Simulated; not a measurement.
Results of a calculation; reference values are marked as such.
How relativity changes the ionisation of the bohrium ion Bh+ ([Rn] 5f14 6d4 7s2) to Bh2+ ([Rn] 5f14 6d4 7s1). Spin-unpolarised spherical Kohn-Sham, PBE, point nucleus unless stated (finite: rms radius 5.9733 fm), a radial shooting solver on a logarithmic mesh with Libxc functionals. A level marked "c x" has the speed of light scaled by that factor and shares open shells by 2j + 1; other Dirac levels either fill j = l - 1/2 first or share by 2j + 1.

level                               E(Bh+) (hartree)  E(Bh2+) (hartree)  IE (eV)   HOMO  <r> HOMO (bohr)
non-rel.                                 -36738.8554        -36738.3252   14.428     7s            3.316
scalar-rel.                              -41568.8433        -41568.1481   18.918     6d            2.050
scalar-rel., finite nucleus              -41479.4904        -41478.7987   18.822     6d            2.049
Dirac, 2j+1 shares                       -41884.9759        -41884.2808   18.915  6d5/2            2.118
Dirac, low j first                       -41885.1370        -41884.4544   18.575  6d3/2            1.996
Dirac, 2j+1 shares, finite nucleus       -41792.3399        -41791.6483   18.820  6d5/2            2.117
Dirac, c x 1.25                          -39520.4586        -39519.8464   16.659  7s1/2            2.954
Dirac, c x 5                             -36881.1466        -36880.6126   14.531  7s1/2            3.296

NIST Atomic Spectra Database: 17.5 eV (semi-empirical). The relativistic part of the total energy of Bh+ is -5053 hartree (Dirac, 2j+1 shares, finite nucleus), 14 % of the non-relativistic value. Spin polarisation and multiplet splitting of open shells are left out at every level.

Beside tabulated values, note that relativity, absent from the non-relativistic runs, is large for the heavy elements, and spin-unpolarised runs miss the spin-polarisation part of the exchange energy of open shells, and scalar-relativistic runs lack spin-orbit coupling.

Timing: 16 timed runs behind this took 0.11 to 0.19 s of wall time each (median 0.17 s), on one thread (processor not recorded).
